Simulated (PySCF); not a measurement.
## Spin-rotation constants: SMILES Cc1cccc(P(=O)(O)O)c1, C7H9O3P

Molfile (atoms numbered from 1):
```
C7H9O3P
     RDKit          3D

 20 20  0  0  0  0  0  0  0  0999 V2000
   -2.8174   -1.1320   -0.4135 C   0  0  0  0  0  0  0  0  0  0  0  0
   -1.6506   -0.2246   -0.1715 C   0  0  0  0  0  0  0  0  0  0  0  0
   -1.8398    1.1289    0.0835 C   0  0  0  0  0  0  0  0  0  0  0  0
   -0.7655    1.9701    0.3231 C   0  0  0  0  0  0  0  0  0  0  0  0
    0.5240    1.4706    0.3120 C   0  0  0  0  0  0  0  0  0  0  0  0
    0.7183    0.1224    0.0600 C   0  0  0  0  0  0  0  0  0  0  0  0
    2.3829   -0.5717    0.0287 P   0  0  0  0  0  5  0  0  0  0  0  0
    2.5358   -2.0128   -0.2007 O   0  0  0  0  0  0  0  0  0  0  0  0
    3.0700   -0.0975    1.4117 O   0  0  0  0  0  0  0  0  0  0  0  0
    3.1350    0.3387   -1.0545 O   0  0  0  0  0  0  0  0  0  0  0  0
   -0.3527   -0.7193   -0.1784 C   0  0  0  0  0  0  0  0  0  0  0  0
   -2.5335   -1.9622   -1.0552 H   0  0  0  0  0  0  0  0  0  0  0  0
   -3.6416   -0.5917   -0.8732 H   0  0  0  0  0  0  0  0  0  0  0  0
   -3.1703   -1.5432    0.5326 H   0  0  0  0  0  0  0  0  0  0  0  0
   -2.8436    1.5295    0.0923 H   0  0  0  0  0  0  0  0  0  0  0  0
   -0.9383    3.0183    0.5181 H   0  0  0  0  0  0  0  0  0  0  0  0
    1.3772    2.1058    0.4917 H   0  0  0  0  0  0  0  0  0  0  0  0
    3.1804   -0.8584    1.9810 H   0  0  0  0  0  0  0  0  0  0  0  0
    3.7790   -0.1969   -1.5194 H   0  0  0  0  0  0  0  0  0  0  0  0
   -0.1545   -1.7634   -0.3713 H   0  0  0  0  0  0  0  0  0  0  0  0
  1  2  1  0
  2  3  1  0
  3  4  2  0
  4  5  1  0
  5  6  2  0
  6  7  1  0
  7  8  2  0
  7  9  1  0
  7 10  1  0
  6 11  1  0
 11  2  2  0
  1 12  1  0
  1 13  1  0
  1 14  1  0
  3 15  1  0
  4 16  1  0
  5 17  1  0
  9 18  1  0
 10 19  1  0
 11 20  1  0
M  END
```

Computed with GIAO wB97X-D/pcSseg-1 magnetisability, rotational g tensor and spin-rotation constants, non-relativistic, gas phase in PySCF 2.14.0. Geometry: GFN2-xTB.

Question: Give the nuclear spin-rotation constants along the inertial axes (H = +C I·J) beside the isotropic shieldings.

Answer: Rotational constants 1.9178, 0.6274, 0.5306 GHz. A star marks the isotopologue with that one atom substituted, in its own axes.
```csv
atom,isotope,Caa (kHz),Cbb (kHz),Ccc (kHz),mean (kHz),σ (ppm)
P7,31P,3.449,0.824,0.957,1.743,294.9
H12,1H,-0.183,-0.004,-0.042,-0.076,29.4
H13,1H,-0.005,-0.063,-0.042,-0.037,29.5
H14,1H,-0.189,-0.061,0.011,-0.080,29.1
H15,1H,0.202,-0.058,-0.054,0.030,24.2
H16,1H,-0.162,0.060,-0.053,-0.052,24.2
H17,1H,0.000,0.012,-0.055,-0.015,23.9
H18,1H,-0.226,-0.048,-0.012,-0.095,28.6
H19,1H,-0.074,-0.059,-0.043,-0.059,28.4
H20,1H,-0.145,0.060,-0.055,-0.047,23.9
C1,13C*,0.267,0.086,0.091,0.148,163.5
C2,13C*,0.869,0.282,0.052,0.401,42.5
C3,13C*,0.947,0.227,0.065,0.413,47.6
C4,13C*,0.702,0.305,0.055,0.354,52.2
C5,13C*,0.815,0.273,0.051,0.380,52.4
C6,13C*,0.925,0.233,0.062,0.407,50.1
O8,17O*,-0.366,-0.115,-0.074,-0.185,188.4
O9,17O*,-0.309,-0.094,-0.076,-0.160,211.4
C11,13C*,0.721,0.301,0.061,0.361,50.1
```
For the geometry as given, no vibrational averaging.

Time and hardware: the PySCF run behind this (20 atoms in its input) needed 79 s on one thread of Arm Neoverse V2, with a peak memory of 1.2 GiB. The host was shared with other jobs.
